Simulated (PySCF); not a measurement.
Ranking problems on computed properties.

Species are written as SMILES; each is one conformer at its optimised geometry, gas phase, non-relativistic unless stated. Electronic properties by PySCF.

The conformers computed, where there is a choice (atom-mapped SMILES and torsion angles):
- `[CH2:1]=[CH:2][B:3]1[O:4][BH:5][O:6][B:7]([CH3:8])[O:9]1`: C1–C2–B3–O4 1°
- `[SiH3:1][CH2:2][B:3]1[CH:4]=[CH:5][BH:6][CH:7]=[CH:8]1`: Si1–C2–B3–C4 90°
- `[CH3:1][CH2:2][O:3][CH3:4]`: C1–C2–O3–C4 180°
- `[O:1]=[N+:2]([O-:3])[c:4]1[cH:5][cH:6][c:7]([Br:8])[cH:9][cH:10]1`: O1–N2–C4–C5 1°
- `[SiH3:1][CH2:2][CH2:3][SiH3:4]`: Si1–C2–C3–Si4 180°

The conformers of `C[C@H]1C[CH2][AlH][CH2]1` aren't listed.

**Question.** Rank by HOMO–LUMO gap, highest first (CAM-B3LYP/def2-SVPD at PBE0-D3(BJ)/def2-SVP geometries).
A. `[SiH3]CB1C=CBC=C1`
B. `C=CB1OBOB(C)O1`
C. `C[C]1([AlH2])CCC1`
D. `[C@H]1([CH2][AlH][CH2]C1)C`

**Answer.** B (9.32 eV), D (8.30 eV), C (7.87 eV), A (6.70 eV).

**Question.** Give the two extremes of that set in kcal/mol.

**Answer.** `[SiH3]CB1C=CBC=C1`: 154 kcal/mol; `C=CB1OBOB(C)O1`: 215 kcal/mol.

**Question.** Rank by smallest rotational constant, highest first (PBE0-D3(BJ)/def2-SVP).
A. `C[C]1([AlH2])CCC1` (C5H11Al)
B. `[SiH3]CB1C=CBC=C1` (C5H10B2Si)
C. `[SiH3]CC[SiH3]` (C2H10Si2)
D. `O=[N+]([O-])c1ccc(Br)cc1` (C6H4BrNO2)
E. `CCOC` (C3H8O)

**Answer.** E (3.928 GHz), A (1.973 GHz), C (1.358 GHz), B (0.862 GHz), D (0.346 GHz).

**Question.** By how much do the two ends of that ranking differ?

**Answer.** By 3.582 GHz, between `CCOC` (C3H8O) and `O=[N+]([O-])c1ccc(Br)cc1`.

**Question.** Rank by lowest triplet excitation (Tamm–Dancoff), lowest first (TDA CAM-B3LYP/def2-SVPD at PBE0-D3(BJ)/def2-SVP geometries).
A. `C1[C@@H]([CH2][AlH][CH2]1)C`
B. `C[C]1([AlH2])CCC1`
C. `C=CB1OBOB(C)O1`
D. `[SiH3]CC[SiH3]`

**Answer.** C (3.89 eV), B (4.19 eV), A (4.48 eV), D (7.00 eV).

**Question.** Give the two extremes of that set in kJ/mol.

**Answer.** `C=CB1OBOB(C)O1`: 376 kJ/mol; `[SiH3]CC[SiH3]`: 676 kJ/mol.

**Question.** Rank by lowest singlet excitation, lowest first (TDDFT CAM-B3LYP/def2-SVPD at PBE0-D3(BJ)/def2-SVP geometries).
A. `C=CB1OBOB(C)O1`
B. `B1C=CB(C=C1)C[SiH3]`
C. `C[C@H]1C[CH2][AlH][CH2]1`
D. `[SiH3]CC[SiH3]`
E. `C[C]1([AlH2])CCC1`

**Answer.** B (3.33 eV), E (4.48 eV), C (4.76 eV), A (6.54 eV), D (7.31 eV).

**Question.** Give the two extremes of that set as wavelengths.

**Answer.** `[SiH3]CB1C=CBC=C1`: 372 nm; `[SiH3]CC[SiH3]`: 170 nm.

**Question.** Rank by HOMO energy, highest first (CAM-B3LYP/def2-SVPD at PBE0-D3(BJ)/def2-SVP geometries).
A. `C[C@H]1C[CH2][AlH][CH2]1`
B. `[SiH3]CB1C=CBC=C1`
C. `[SiH3]CC[SiH3]`
D. `B1OB(OB(O1)C)C=C`

**Answer.** A (-8.36 eV), B (-8.84 eV), C (-9.35 eV), D (-9.49 eV).

**Question.** By how much do the two ends of that ranking differ?

**Answer.** By 1.13 eV, between `C[C@H]1C[CH2][AlH][CH2]1` and `C=CB1OBOB(C)O1`.

**Question.** Rank by electronic spatial extent ⟨r²⟩ about the centre of nuclear charge, lowest first (CAM-B3LYP/def2-SVPD at PBE0-D3(BJ)/def2-SVP geometries).
A. `C=CB1OBOB(C)O1`
B. `[SiH3]CC[SiH3]`
C. `[SiH3]CB1C=CBC=C1`
D. `C[C]1([AlH2])CCC1`

**Answer.** D (767 bohr²), B (906 bohr²), A (1319 bohr²), C (1401 bohr²).

Wall-clock times: PBE0-D3(BJ)/def2-SVP geometry optimisation (5 runs, 12 to 18 atoms), 16 s to 2.1 min each; TDDFT CAM-B3LYP/def2-SVPD (5 runs, 14 to 18 atoms), 29 s to 8 min each. They ran on one thread of various Arm Neoverse and Intel Xeon processors (where recorded). This isn't a like-for-like benchmark. Some hosts were shared, so the times are rough.
